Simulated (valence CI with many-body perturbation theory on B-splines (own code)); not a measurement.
## Hyperfine factors and g values of At12+

Calculated by configuration interaction combined with many-body perturbation theory (CI+MBPT): five valence electrons over a frozen Dirac-Fock core [Xe] 4f14, a basis of 7 s, 7 p, 8 d, 6 f, 4 g, 1 h functions for each j, with the one-electron correlation potential Σ1, the two-electron term Σ2, the three-electron term Σ3, Breit, model QED; selected CI, second order for the rest, scaled by the run's own slope (own B-spline code, finite nucleus).

No measured levels were compared; by estimate terms of the open shell hold to 2 to 4 % of their energy, and close levels can change places. Among the levels kept, up to 540 cm⁻¹ of a level comes from second order outside the variational space, and about a tenth of that is noise between levels of different J, which matters for small intervals. The list stops below the first excitations out of the core. Only levels of the ground parity were solved; by the run's estimate the other parity begins above the list, which can be wrong where configurations are misplaced.

A/g_I is the dipole constant over the nuclear g factor μ/I (μ in nuclear magnetons, uniformly magnetised nucleus), B/Q the quadrupole constant per barn. Both hold the static response of the core; the bare values leave it out. Large factors of s and p1/2 electrons are usually good to 5 to 10 %; those of open d and f shells near neutrality can be off by tens of per cent, and small factors of p3/2, d and f electrons come from cancelling terms and can be off by a factor of two or in sign, in half-filled shells by more. B is blank for J = 1/2, where it vanishes, and for nearly pure S terms. Energies count from the lowest level.

Levels are named by their leading jj configuration (3d3/2^4 stands for four electrons in 3d with j = 3/2), which in mixed levels can hold well under half, so a name can repeat and another be missing. Letters in brackets count levels of one name in rising energy.

| Level | E (eV) | g | A/g_I (MHz) | A/g_I bare | B/Q (MHz/b) | B/Q bare |
| --- | --- | --- | --- | --- | --- | --- |
| (5d3/2^4 5d5/2) J=5/2 | 0.000 | 1.596 | -1140 | 1290 | 2500 | 2080 |
| (5d3/2^3 5d5/2^2) J=5/2 [a] | 3.252 | 1.229 | 812 | 1540 | 2820 | 2460 |
| (5d3/2^3 5d5/2^2) J=7/2 [a] | 5.259 | 1.150 | 1960 | 2540 | 5100 | 4540 |
| (5d3/2^3 5d5/2^2) J=3/2 [a] | 5.455 | 1.250 | 1890 | 3050 | 4060 | 3610 |
| (5d3/2^3 5d5/2^2) J=11/2 | 5.695 | 1.147 | 2500 | 3210 | -442 | -534 |
| (5d3/2^3 5d5/2^2) J=9/2 | 6.195 | 1.156 | 2180 | 2860 | 4600 | 4060 |
| (5d3/2^3 5d5/2^2) J=5/2 [b] | 6.390 | 1.134 | 2250 | 2820 | 813 | 784 |
| (5d3/2^3 5d5/2^2) J=1/2 | 6.745 | 1.786 | -3900 | -1170 |  |  |
| (5d3/2^3 5d5/2^2) J=7/2 [b] | 7.546 | 1.117 | 2780 | 3380 | -4330 | -3850 |
| (5d3/2^2 5d5/2^3) J=5/2 [a] | 8.505 | 1.228 | 883 | 1620 | 95.1 | 49.6 |
| (5d3/2^3 5d5/2^2) J=3/2 [b] | 9.305 | 0.790 | 6070 | 5610 | -4210 | -3760 |
| (5d3/2^2 5d5/2^3) J=7/2 [a] | 9.386 | 1.215 | 1450 | 2280 | -1220 | -1100 |
| (5d3/2^2 5d5/2^3) J=11/2 | 9.693 | 1.067 | 2910 | 3250 | 175 | 154 |
| (5d3/2^2 5d5/2^3) J=9/2 [a] | 10.033 | 1.149 | 2160 | 2780 | -897 | -806 |
| (5d3/2^2 5d5/2^3) J=1/2 [a] | 10.176 | 0.673 | 8210 | 7640 |  |  |
| (5d3/2^2 5d5/2^3) J=3/2 [a] | 10.626 | 1.201 | 1870 | 2720 | 240 | 191 |
| (5d3/2^2 5d5/2^3) J=13/2 | 10.669 | 1.076 | 3020 | 3440 | -6.76 | -2.82 |
| (5d3/2^2 5d5/2^3) J=5/2 [b] | 10.924 | 1.012 | 3530 | 3700 | -1100 | -920 |
| (5d3/2^2 5d5/2^3) J=9/2 [b] | 11.991 | 1.111 | 2600 | 3110 | 409 | 377 |
| (5d3/2^2 5d5/2^3) J=7/2 [b] | 12.233 | 0.994 | 3990 | 4190 | -235 | -170 |
| (5d3/2^2 5d5/2^3) J=5/2 [c] | 12.411 | 1.037 | 3320 | 3590 | 1060 | 903 |
| (5d3/2^2 5d5/2^3) J=3/2 [b] | 12.969 | 0.819 | 5660 | 5260 | 482 | 463 |
| (5d3/2^2 5d5/2^3) J=1/2 [b] | 13.499 | 1.858 | -4370 | -1330 |  |  |
| (5d3/2^2 5d5/2^3) J=7/2 [c] | 13.535 | 1.060 | 3360 | 3780 | 694 | 603 |
| (5d3/2 5d5/2^4) J=5/2 [a] | 14.319 | 1.235 | 796 | 1560 | -2540 | -2250 |
| (5d3/2^2 5d5/2^3) J=9/2 [c] | 14.744 | 1.104 | 2660 | 3150 | 3090 | 2870 |
| (5d3/2 5d5/2^4) J=7/2 [a] | 15.676 | 1.195 | 1630 | 2390 | -6570 | -5870 |
| (5d3/2 5d5/2^4) J=11/2 | 16.189 | 1.070 | 2980 | 3350 | 256 | 380 |
| (5d3/2 5d5/2^4) J=3/2 [a] | 16.306 | 0.903 | 3940 | 3550 | -4270 | -3820 |
| (5d3/2 5d5/2^4) J=5/2 [b] | 17.093 | 1.134 | 2150 | 2690 | 3010 | 2770 |
| (5d3/2^2 5d5/2^3) J=3/2 [c] | 17.438 | 1.215 | 1780 | 2720 | -2650 | -2370 |
| (5d3/2 5d5/2^4) J=9/2 | 17.478 | 1.112 | 2500 | 2980 | -7200 | -6450 |
| (5d3/2 5d5/2^4) J=5/2 [c] | 18.139 | 1.109 | 2390 | 2840 | -402 | -337 |
| (5d3/2 5d5/2^4) J=7/2 [b] | 18.516 | 0.977 | 3840 | 3880 | 6560 | 5850 |
| (5d3/2 5d5/2^4) J=1/2 | 20.161 | 1.015 | 281 | -468 |  |  |
| (5d3/2 5d5/2^4) J=3/2 [b] | 22.522 | 0.881 | 5610 | 5550 | 6360 | 5710 |
| (5d5/2^5) J=5/2 | 22.696 | 1.164 | 1760 | 2360 | -6300 | -5610 |
| (5d3/2^4 6s) J=1/2 | 51.590 | 2.548 | 148000 | 140000 |  |  |
| (5d3/2^3 5d5/2 6s) J=3/2 | 54.635 | 1.785 | 44700 | 42800 | 1980 | 1730 |
| (5d3/2^3 5d5/2 6s) J=1/2 | 56.050 | 1.056 | -36700 | -33800 |  |  |

Time and hardware: the run behind this needed 11 min of wall time on one thread of Intel Xeon at 2.3 GHz. The host was shared, so the time is rough.
